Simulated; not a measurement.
Removal energies from the oganesson ion Og11+, [Rn] 5f14 6d7, by Delta-SCF beside the eigenvalue of the level emptied. Method: scalar-relativistic Kohn-Sham, LDA (Slater exchange, Perdew-Wang correlation), spin-polarised, spherical densities, finite nucleus; Fermi nuclear charge, rms radius of each element as measured or else 0.836 A^(1/3) + 0.57 fm; computed with a radial shooting solver on a logarithmic mesh with Libxc functionals. Open shells are filled with parallel spins first.

6d: final configuration [Rn] 5f14 6d6; Delta-SCF (eV) 190.50; -eigenvalue (eV) 181.58
6p: final configuration [Hg] 5f14 6p5 6d7; Delta-SCF (eV) 274.16; -eigenvalue (eV) 263.84
5f: final configuration [Rn] 5f13 6d7; Delta-SCF (eV) 327.37; -eigenvalue (eV) 312.50
6s: final configuration [Xe] 4f14 5d10 5f14 6s1 6p6 6d7; Delta-SCF (eV) 389.37; -eigenvalue (eV) 377.45

Timing: 5 timed runs behind this took 0.37 to 0.41 s of wall time each (median 0.39 s), on one thread (processor not recorded).
